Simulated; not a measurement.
**C2FZn: structure from calculated spectroscopic constants**

These gas-phase data were calculated for one isomer of C2FZn at PBE0-D3(BJ)/def2-SVP (harmonic, unscaled wavenumbers; equilibrium rotational constants with average atomic masses):

- rotational constants: 1.48 GHz
- all wavenumbers above 1500 cm⁻¹: 2335

Candidates:

(1) the doublet with the links of `FC#[C][Zn]`
(2) `[C]#[C][Zn][F]`, a doublet

Q: Assign the data to one candidate and say why. Where the bands don't settle it, estimate the moments of inertia from typical bond lengths.

A: Candidate (1). The rotational constants decide: (2) would give 2.441 GHz.

The same quantities for all candidates:

|  | rotational constants (GHz) | wavenumbers above 1500 cm⁻¹ | E above the lowest, PBE0-D3(BJ)/def2-SVP (kcal/mol) |
| --- | --- | --- | --- |
| (1) | 1.48 | 2335 | 0.0 |
| (2) | 2.441 | 2142 | 14.3 |

Open shells are spin-unrestricted. Programs: an electronic-structure code.

Timing: 4 timed runs behind this (inputs of 4 atoms) took 25 to 53 s of wall time each, on one thread of Arm Neoverse V2. The hosts were shared, so the times are rough. The program was a development build.
